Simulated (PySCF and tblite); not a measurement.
Values are calculated unless marked as measured or tabulated.
System: C₆H₃BrOS, numbered as in [CH2:1]=[CH:2][c:3]1[c:4]([Br:5])[c:6](=[S:7])[c:8]1=[O:9].

Geometries: GFN2-xTB; energies: PBE0/pcSseg-1 + D3(BJ); zero-point and thermal terms from GFN2-xTB harmonic modes (soft modes blended into free rotors). Rate constants are transition-state-theory values, counting equivalent paths, without tunnelling. Run with tblite and PySCF.

Spin–orbit effects of heavy atoms on shieldings are missing.

(1) Estimate the barrier and the room-temperature rate of the rotation about the C3–C2 bond (torsion C4–C3–C2–C1 from -180° to 0°, rising).

Results:

(1) The electronic barrier is 8.4 kcal/mol and ΔG‡(298 K) 8.4 kcal/mol, over a C1 saddle with an imaginary mode of 126i cm⁻¹ (GFN2-xTB). With 2 equivalent paths, k is 9×10⁶ s⁻¹, a mean lifetime of the start of 110 ns against this motion. The end lies 1.6 kcal/mol above the start in free energy.

Time and hardware: the calculation behind this (12 atoms in its input) took 2.9 min on one thread of Arm Neoverse N1, with a peak memory of 0.85 GiB. The host was shared with other jobs.
